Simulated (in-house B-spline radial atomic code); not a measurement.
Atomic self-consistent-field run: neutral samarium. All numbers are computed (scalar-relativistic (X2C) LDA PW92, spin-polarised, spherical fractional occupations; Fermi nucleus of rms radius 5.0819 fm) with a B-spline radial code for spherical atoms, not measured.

Command:
```bash
python run_scf.py task.json out
```
Settings (nuclear radius in fm, mass in u):
```
Z                62
configuration    [Xe] 4f6 6s2
hamiltonian      x2c
method           lda,pw
spin_polarised   True
nucleus          fermi
rms_radius       5.0819
atomic_mass      151.91974
speed_of_light   137.035999084
```

Output (hartree, bohr):
```
 radial grid: 77 intervals, B-splines of order 8, outer radius 50 bohr

 iter        energy (Eh)    residual
    1      -10395.919026    5.79e-01
    2      -10396.079369    9.05e-01
    3      -10418.028526    1.22e-01
    4      -10418.612060    4.82e-02
    5      -10418.682000    3.55e-02
    6      -10418.705766    8.71e-03
    7      -10418.710318    3.09e-03
    8      -10418.710741    3.60e-04
    9      -10418.710747    1.87e-05
   10      -10418.710747    1.80e-06
   11      -10418.710747    8.98e-08

 total energy                    -10418.71075
 kinetic                           11297.0122
 electron-nucleus                 -25545.4541
 Hartree                            4060.5243
 exchange-correlation               -230.7932

 orbital      occ     eigenvalue          <r>       <r^2>       <1/r>       r_max
 1s up      1.000     -1709.1976     0.022066 0.000672594     73.4413     0.01368
 1s down    1.000     -1709.1976     0.022066 0.000672594     73.4413     0.01368
 2s up      1.000      -279.3149    0.0964396   0.0110408     16.9105     0.08211
 2s down    1.000      -279.3126    0.0964377   0.0110403     16.9108     0.08211
 2p up      3.000      -249.7099    0.0850906  0.00885408     15.0709     0.06593
 2p down    3.000      -249.7082    0.0850889  0.00885363      15.071     0.06593
 3s up      1.000       -61.1912     0.255002   0.0744359     6.05339      0.2341
 3s down    1.000       -61.1205     0.254836   0.0743371     6.05833      0.2341
 3p up      3.000       -51.8934     0.253137   0.0743694     5.53803      0.2292
 3p down    3.000       -51.8235     0.252934   0.0742482     5.54282      0.2291
 3d up      5.000       -39.0584     0.231202   0.0629042     5.21314      0.1876
 3d down    5.000       -39.0036     0.230952    0.062757     5.21769      0.1875
 4s up      1.000       -12.1854     0.579857    0.379857     2.50569      0.5402
 4s down    1.000       -12.0181      0.57977    0.379769     2.50577        0.54
 4p up      3.000        -9.1183     0.613455    0.428419     2.26624      0.5632
 4p down    3.000        -8.9516     0.613484    0.428532     2.26589      0.5629
 4d up      5.000        -4.7654     0.671544    0.523764     1.97704      0.5881
 4d down    5.000        -4.6008     0.672338    0.525381     1.97511      0.5878
 5s up      1.000        -1.6220      1.40402     2.22043    0.955446       1.256
 5s down    1.000        -1.5277      1.42427     2.28717    0.939309       1.267
 5p up      3.000        -0.8822      1.65111      3.1052    0.795396       1.426
 5p down    3.000        -0.8105      1.68868      3.2543    0.775514       1.446
 4f up      6.000        -0.1412     0.992797     1.36126     1.37058       0.613
 6s up      1.000        -0.1399      4.22271     20.2748    0.298524       3.573
 6s down    1.000        -0.1311      4.35381     21.5549     0.28898       3.685

 Slater integrals (Eh)
   F0(4f up,4f up)               0.957648
   F2(4f up,4f up)               0.438914
   F4(4f up,4f up)               0.272385
   F6(4f up,4f up)               0.195140
   F0(4f up,6s up)               0.278727
   G3(4f up,6s up)               0.010790
   F0(4f up,6s down)             0.270691
   F0(6s up,6s up)               0.213736
   F0(6s up,6s down)             0.210428
   F0(6s down,6s down)           0.207303
```


One-electron X2C: radii and densities carry no picture-change correction, so inner-shell <1/r> comes out high (for 1s by about 2 % at Z = 33, 5 % at 54, 10 % at 75, 30 % at 118) and <r> low.

Timing: a run of the calculation behind this took 0.39 s on one thread (processor not recorded).
